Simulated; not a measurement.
Sg3+, configuration [Rn] 5f14 6d3. All-electron calculation, scalar-relativistic Kohn-Sham, TASK exchange with Perdew-Wang LDA correlation, spin-polarised, spherical densities, finite nucleus; open shells are filled with parallel spins first (spin-orbit coupling, left out, can overturn this in heavy ions); meta-GGA in the generalised Kohn-Sham scheme; Fermi nuclear charge, rms radius 5.97 fm (estimated from 0.836 A^(1/3) + 0.57 fm). Program: a radial shooting solver on a logarithmic mesh with Libxc functionals.

Normalised radial functions P(r) = r R(r), r in bohr:

```
   r/bohr * 6p up, o 6p down (the largest magnitude, 1.04, reaches the edge; | marks zero, & curves that meet)
 0.002147                             &
  0.00291                             |&
 0.003944                             |&
 0.005345                             |&
 0.007245                             | &
  0.00974                             |  &
   0.0132                             |   &
  0.01789                             |    &
  0.02425                             |    &
  0.03286                             |   *o
  0.04453                             |&
  0.05987                          &  |
  0.08115                      &      |
     0.11                       &     |
    0.149                             | &
    0.202                             |         &
   0.2738                             |     &
    0.371                     &       |
   0.4988               &             |
    0.676                            &|
   0.9162                             |                  *o
    1.242                             |                          &
    1.683                             |                  o*
    2.281                             |       o*
    3.066                             | o*
    4.156                             &
    5.632                             &
```

6p up: eigenvalue -71.215 eV, 4 radial nodes at r = 0.0490, 0.139, 0.313, 0.684 bohr, <r> = 1.37 bohr, 90 % of the charge inside 1.97 bohr. 6p down: eigenvalue -69.084 eV, 4 radial nodes at r = 0.0490, 0.139, 0.313, 0.683 bohr, <r> = 1.34 bohr, 90 % of the charge inside 1.91 bohr.

The calculation behind this took 0.43 s of wall time on one thread (processor not recorded).
